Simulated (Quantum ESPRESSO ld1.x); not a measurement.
Th0.2+, configuration [Rn] 6d2 7s1.8 (fractional occupations, a model configuration). All-electron calculation, Dirac Kohn-Sham, PBE, spin-unpolarised, spherical densities, point nucleus; open shells are shared between the two j in proportion to 2j + 1. Program: ld1.x of Quantum ESPRESSO 7.5.

Normalised radial functions P(r) = r R(r) (large component), r in bohr:

```
   r/bohr * 6p3/2, o 6d5/2 (the largest magnitude, 0.831, reaches the edge; | marks zero, & curves that meet)
 0.001241                             &
 0.001709                             &
 0.002335                             &
 0.003215                             &
 0.004428                             o*
 0.006098                             o*
 0.008398                             o*
  0.01156                             o *
  0.01593                             o  *
  0.02193                             |o  *
  0.02996                             |o   *
  0.04126                             | o *
  0.05682                             | *o
  0.07825                          *  |   o
   0.1078                      *      |   o
   0.1484                        *    |o
   0.2044                          o  |   *
   0.2814                       o     |         *
   0.3845                          o  |  *
   0.5295                  *          |    o
   0.7292                *            |        o
    1.004                             |   &
    1.383                      o      |                      *
    1.904            o                |                          *
    2.623         o                   |                *
    3.612             o               |     *
    4.934                   o         |*
    6.795                         o   *
    9.358                            o*
    12.89                             &
```

6p3/2: eigenvalue -22.428 eV, 4 radial nodes at r = 0.0640, 0.180, 0.416, 0.953 bohr, <r> = 1.95 bohr, 90 % of the charge inside 2.80 bohr. 6d5/2: eigenvalue -3.919 eV, 3 radial nodes at r = 0.162, 0.436, 1.14 bohr, <r> = 3.17 bohr, 90 % of the charge inside 4.91 bohr.

The calculation behind this needed 0.94 s on one thread of Intel Xeon at 2.6 GHz. The host was shared, so the time is rough.
